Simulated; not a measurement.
Results of a calculation; reference values are marked as such.
Valence configurations of Am (all share [Rn]). Code: a radial shooting solver on a logarithmic mesh with Libxc functionals. Model: Dirac Kohn-Sham, PBE, spin-unpolarised, spherical densities, finite nucleus; open shells fill j = l - 1/2 first; Fermi nuclear charge, rms radius 5.9048 fm. Energies are relative to 5f7 7s2; eigenvalues in eV.

| valence | E (eV) | e(5f5/2) | e(5f7/2) | e(6d3/2) | e(7p1/2) | e(7s1/2) |
|---|---|---|---|---|---|---|
| 5f7 7s2 | 0.000 | -2.774 | -1.639 | - | - | -3.866 |
| 5f7 6d0.5 7s1.5 | 1.234 | -2.439 | -1.308 | -1.248 | - | -3.737 |
| 5f6 7s2 7p1 | 2.433 | -8.294 | - | - | -2.330 | -5.444 |
| 5f7 6d1 7s1 | 2.487 | -2.182 | -1.053 | -1.126 | - | -3.647 |
| 5f7 7s1 7p1 | 2.589 | -3.909 | -2.768 | - | -1.898 | -4.551 |
| 5f7 6d2 | 5.028 | -1.861 | -0.738 | -1.014 | - | - |
| 5f7 7p2 | 5.300 | -4.943 | -3.797 | - | -2.367 | - |
| 5f6 6d1 7p2 | 7.151 | -8.097 | - | -3.892 | -2.537 | - |
| 5f5 7s2 7p2 | 11.006 | -14.470 | - | - | -3.208 | -6.893 |

NIST lists [Rn] 5f7 7s2 as the ground configuration; this level of theory agrees among the configurations tried. The energies are those of spherical spin-averaged densities, not of single terms. No valid solution was reached for [Rn] 5f8 7s1.

Cost: 10 timed runs behind this (1 unconverged or failed) lasted 0.22 to 1.9 s of wall time each (median 0.24 s), on one thread of Intel Xeon Platinum 8488C. The hosts were shared with other jobs.
